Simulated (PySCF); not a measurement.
**Highest orbital energy against ionisation energy along group 16**

Calculated with PySCF 2.14, no spin-orbit coupling. Each cell gives −ε(HOMO) / ΔSCF in eV; NIST values include spin-orbit coupling, (s) semi-empirical, (t) theoretical.

| species | UHF | LDA | PBE | PBE0 | r2SCAN | NIST (lowest levels) |
| --- | --- | --- | --- | --- | --- | --- |
| O+ (def2-QZVPPD, non-relativistic) | 36.214 / 34.579 | 26.447 / 35.591 | 26.368 / 35.280 | 28.979 / 35.314 | 27.300 / 35.486 | 35.121 |
| S+ (def2-QZVPPD, non-relativistic) | 23.467 / 22.723 | 17.894 / 23.405 | 17.920 / 23.314 | 19.491 / 23.382 | 18.468 / 23.507 | 23.338 |
| Se+ (def2-QZVPPD, non-relativistic) | 21.423 / 20.830 | 16.458 / 21.467 | 16.420 / 21.302 | 17.861 / 21.394 | 16.928 / 21.573 | 21.196 ± 0.01 |
| Te+ (def2-QZVPPD with the def2 core potential (28 electrons), ECP) | 18.836 / 18.352 | 14.595 / 18.931 | 14.532 / 18.750 | 15.796 / 18.853 | 14.998 / 19.009 | 18.6 ± 0.4 |
| Po+ (def2-QZVPPD with the def2 core potential (60 electrons), ECP) | 17.906 / 17.464 | 13.899 / 18.034 | 13.803 / 17.826 | 15.009 / 17.930 | 14.255 / 18.063 | 19.3 ± 1.7 (s) |

Problem. How far is −ε(HOMO) from ΔSCF on average for each method, and why?

Solution. UHF 0.78 eV; LDA -5.63 eV; PBE -5.49 eV; PBE0 -3.95 eV; r2SCAN -5.14 eV. Hartree-Fock orbital energies lack relaxation and so exceed the ΔSCF value; semilocal functionals have convex E(N) from self-interaction, so their HOMO lies far too high; exact exchange moves hybrids part of the way back.
